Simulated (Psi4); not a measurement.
CH₆CdGeO (SMILES C[O][Cd][GeH3]), singlet, at the geometry of the source list (core potentials on Cd).

Input for Psi4:
```
memory 2 GB

molecule mol {
0 1
Cd    0.623700    0.056100   -0.140000
O    -0.142000   -0.480000   -1.882100
C    -1.511600   -0.733900   -2.012100
H    -2.132100    0.147600   -1.769600
H    -1.709600   -1.001300   -3.058200
H    -1.849400   -1.576300   -1.382100
Ge    1.513300    0.754500    2.090300
H     1.887500   -0.343900    3.053100
H     2.748100    1.613500    2.149300
H     0.572100    1.563500    2.951300
}

set {
  basis def2-svpd
  reference rks
}

energy('b3lyp')
print_variables()
```

Q: What is the computed dipole moment (B3LYP/def2-SVPD run with Psi4)?

A: 1.00 D
